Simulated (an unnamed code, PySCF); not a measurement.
Breaking the Pb1–H2 bond in H2OPb (SMILES [OH][PbH]) (multiplicity 1 held, fragments rigid). Energies count from the point at 1.879 Å.
Geometry at that point (charge 0, multiplicity 1):
```xyz
4

Pb    -0.1201    -0.1016     0.1405
H     -1.4864     0.0214    -1.1432
O      1.2989     0.8935    -1.0580
H      0.9450     1.1577    -1.9145
```

| level | energy at R = 6.012 Å (eV) | cost |
|---|---|---|
| U-HF/LANL2DZ | 1.794 | - |
| R-HF/def2-TZVPP | 5.431 | - |
| U-HF/def2-TZVPP | 1.764 | - |
| R-PBE/def2-TZVPP | 3.527 | ×1 |
| U-PBE/def2-TZVPP | 2.655 | - |
| R-r2SCAN/def2-TZVPP | 3.848 | ×2 |
| U-r2SCAN/def2-TZVPP | 2.651 | - |
| R-B3LYP/LANL2DZ | 4.308 | - |
| U-B3LYP/LANL2DZ | 2.790 | - |
| R-B3LYP/def2-TZVPP | 3.901 | ×1 |
| U-B3LYP/def2-TZVPP | 2.713 | - |
| R-wB97X-V/def2-TZVPP | 5.218 | ×2 |
| U-wB97X-V/def2-TZVPP | 2.735 | - |
| R-MP2/def2-TZVPP | 3.797 | - |
| U-MP2/def2-TZVPP | 2.462 | - |
| R-SCS-MP2/def2-TZVPP | 3.481 | - |
| U-SCS-MP2/def2-TZVPP | 2.582 | - |
| R-CCSD/def2-TZVPP | 2.949 | - |
| U-CCSD/def2-TZVPP | 2.621 | - |
| R-CCSD(T)/def2-TZVPP | 1.856 | ×4 |
| U-CCSD(T)/def2-TZVPP | 2.632 | - |
| CASSCF(2,2)/def2-TZVPP | 2.312 | - |
| SC-NEVPT2 on CASSCF(2,2)/def2-TZVPP | 2.502 | - |
| FIC-NEVPT4(SD) on CASSCF(2,2)/def2-TZVPP | 2.621 | - |
| FIC-MRCISD on CASSCF(2,2)/def2-TZVPP | 2.604 | - |
| FIC-MRCISD+Q on CASSCF(2,2)/def2-TZVPP | 2.650 | - |

The rows run from 1.764 (U-HF/def2-TZVPP) to 5.431 eV (R-HF/def2-TZVPP). In def2-TZVPP the value moves U-HF 1.764, U-MP2 2.462, U-CCSD 2.621, U-CCSD(T) 2.632, a shift of 0.868 from U-HF to U-CCSD(T). At this distance R-CCSD ends too high (2.949 eV) and R-CCSD(T) falls far too low (1.856 eV), against 2.650 eV from FIC-MRCISD+Q: this is a failure of coupled cluster on a closed-shell reference at a broken bond, and neither value is the bond's true energy. The 4 U-functionals in def2-TZVPP without D3 or D4 span 0.084, from U-r2SCAN to U-wB97X-V.

R- and RO- levels are restricted; in cc, def2 and unpolarised 6-31G sets they are followed outwards from rest. U- levels take the lowest unrestricted solution at each point, which mixes spins at long bonds. Active spaces are followed from a long bond inwards. Curves can end on different states.

Frozen-core correlation. Filled d and f shells under p-block atoms count as core. Rows in LANL2DZ carry no dispersion term and start afresh at each structure. LANL2DZ brings its own core potentials from Na on.

Doubts at one or more of the structures used: a spin-contaminated determinant (U-HF/LANL2DZ, U-HF/def2-TZVPP, U-PBE/def2-TZVPP, U-r2SCAN/def2-TZVPP, U-B3LYP/LANL2DZ, U-B3LYP/def2-TZVPP, U-wB97X-V/def2-TZVPP, U-MP2/def2-TZVPP, U-SCS-MP2/def2-TZVPP, U-CCSD/def2-TZVPP, U-CCSD(T)/def2-TZVPP); a restricted determinant that unrestricted orbitals would lower (R-HF/def2-TZVPP, R-PBE/def2-TZVPP, R-r2SCAN/def2-TZVPP, R-B3LYP/def2-TZVPP, R-wB97X-V/def2-TZVPP, R-MP2/def2-TZVPP, R-SCS-MP2/def2-TZVPP, R-CCSD/def2-TZVPP, R-CCSD(T)/def2-TZVPP); other coupled-cluster roots lie near (R-CCSD/def2-TZVPP, R-CCSD(T)/def2-TZVPP); T1 above 0.05 (R-CCSD/def2-TZVPP, R-CCSD(T)/def2-TZVPP).

The values were computed with the unnamed code; PySCF for LANL2DZ rows.  In def2 rows elements past Kr take small-core potentials, without spin–orbit coupling.

Costs are rough ratios of core time to R-PBE/def2-TZVPP (about 2.3 s over the structures, on one shared machine); a dash marks a level with no comparable run of its own.
